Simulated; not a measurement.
C₅H₄FN, SMILES `Fc1cccnc1`, one more setting.

```yaml
crystal:
  periodic: [false, false, false]
  atoms:
    - {symbol: F, position_ang: [-0.548209, -2.501770, -0.214984]}
    - {symbol: C, position_ang: [-0.267153, -1.196811, -0.174567]}
    - {symbol: C, position_ang: [0.003851, -0.587959, 1.032043]}
    - {symbol: C, position_ang: [0.287648, 0.767487, 1.004741]}
    - {symbol: C, position_ang: [0.283997, 1.428553, -0.214782]}
    - {symbol: N, position_ang: [0.020913, 0.828615, -1.370152]}
    - {symbol: C, position_ang: [-0.251561, -0.468665, -1.351399]}
    - {symbol: H, position_ang: [-0.009525, -1.161908, 1.950560]}
    - {symbol: H, position_ang: [0.509050, 1.304645, 1.918982]}
    - {symbol: H, position_ang: [0.503094, 2.490806, -0.264103]}
    - {symbol: H, position_ang: [-0.466803, -0.959894, -2.295839]}
basis:
  gaussian: {orbitals: cc-pVTZ}
hamiltonian: {xc: {name: B97}}
output: {forces: true}
```

```sh
$ dft run in.yaml --threads 4 --pin off --events-out ev --progress --plain --max-ram 10444MiB
```

It prints (some lines left out):

```
Functional definition: B97
1381 factors; their error is unknown
mean field evaluation 1: about -9449.4898 eV, gradient 5.6e1 eV
mean field evaluation 2: about -9446.3947 eV, gradient 6.6e1 eV
mean field evaluation 4: about -9456.5436 eV, gradient 5.4e0 eV
mean field evaluation 8: about -9456.6088 eV, gradient 2.1e-1 eV
mean field evaluation 16: about -9456.5960 eV, gradient 3.1e-4 eV
mean field -9456.59597327 eV, -347.5234921068 hartree, gradient 1.4e-5 eV, S^2 0.000000; 0 other end points of the search recorded, 0 dependent functions left out
reference -9456.59599558 eV, -347.5234929267 hartree; 25, 25 occupied and 241, 241 virtual orbitals, 1381 factors
Total energy: -9456.59599558 eV, -347.5234929267 hartree
Atom 0 at    -0.548209    -2.501770    -0.214984 Å, force    -0.073747    -0.344053    -0.007231 eV/Å
Atom 1 at    -0.267153    -1.196811    -0.174567 Å, force    -0.013081    -0.057688    -0.007669 eV/Å
Atom 2 at     0.003851    -0.587959     1.032043 Å, force     0.004487    -0.145135     0.298730 eV/Å
Atom 3 at     0.287648     0.767487     1.004741 Å, force     0.066634     0.161600     0.276166 eV/Å
Atom 4 at     0.283997     1.428553    -0.214782 Å, force     0.079400     0.338051     0.065866 eV/Å
Atom 5 at     0.020913     0.828615    -1.370152 Å, force     0.003780     0.222737    -0.367746 eV/Å
Atom 6 at    -0.251561    -0.468665    -1.351399 Å, force    -0.073499    -0.194708    -0.273878 eV/Å
Atom 7 at    -0.009525    -1.161908     1.950560 Å, force     0.000655    -0.003534     0.011586 eV/Å
Atom 8 at     0.509050     1.304645     1.918982 Å, force     0.004293     0.010558     0.017576 eV/Å
Atom 9 at     0.503094     2.490806    -0.264103 Å, force     0.004232     0.019330     0.000871 eV/Å
Atom 10 at    -0.466803    -0.959894    -2.295839 Å, force    -0.003153    -0.007158    -0.014271 eV/Å
Dipole moment:     0.056402     0.043801     0.400253 e Å
```

It took 7 s on 4 threads of an AMD EPYC 7B13 on a shared host, with 0.84 GiB of host memory at the peak.
